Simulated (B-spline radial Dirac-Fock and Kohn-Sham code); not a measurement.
Md⁴⁺: non-radiative channels of the 3p3/2 vacancy

System: the Md⁴⁺ ion, configuration [Rn] 5f11.

The run's input, task.json:

```json
{"items": [{
  "Z": 101,
  "q": 4,
  "cfg": [[1, 0, 2], [2, 0, 2], [2, 1, 6], [3, 0, 2], [3, 1, 6], [3, 2, 10], [4, 0, 2], [4, 1, 6], [4, 2, 10], [4, 3, 14], [5, 0, 2], [5, 1, 6], [5, 2, 10], [5, 3, 11], [6, 0, 2], [6, 1, 6]],
  "A": 258,
  "rrms": 5.8921,
  "do": ["binding", "quiet", "decay"],
  "holes": ["K", "L1", "L2", "L3", "M1", "M2", "M3", "M4", "M5", "N1", "N2", "N3", "N4", "N5", "N6", "N7"]
}]}
```

Command: `python xray_run.py task.json out`

Method: independent-particle rates on relativistic LDA orbitals of the hole state (multipoles up to L = 3, Coulomb Auger matrix elements, transition energies from Dirac-Fock). Computed with a radial atomic solver. Kinetic energies are configuration averages from the vacuum level; the two-hole energies are estimated from single-hole states.

```csv
transition,kinetic energy (eV),width (meV),share (%)
M3-M5N6,–,2990,24.9
M3-M5N7,–,3630,30.2
M3-M5O1,380.0,356,3.0
M3-M5O2,466.6,395,3.3
M3-M5O3,571.9,351,2.9
M3-N3N4,2924.2,222,1.8
M3-N3N5,2998.2,283,2.4
M3-N3N6,–,223,1.9
M3-N3N7,–,253,2.1
M3-N6N7,–,272,2.3
```

A dash stands for an energy that rests on an unreliable hole state.

Coster-Kronig rates are the weakest part of this model and often come out 1.5 to 2.5 times too large. The listed channels hold 75 % of the non-radiative rate. Summed by principal shells, of 12.0 eV in all: MMN 55.0 %, MNN 18.6 %, MMO 18.0 %, MNO 5.4 %, MMP 2.0 %, MNP 0.5 %.
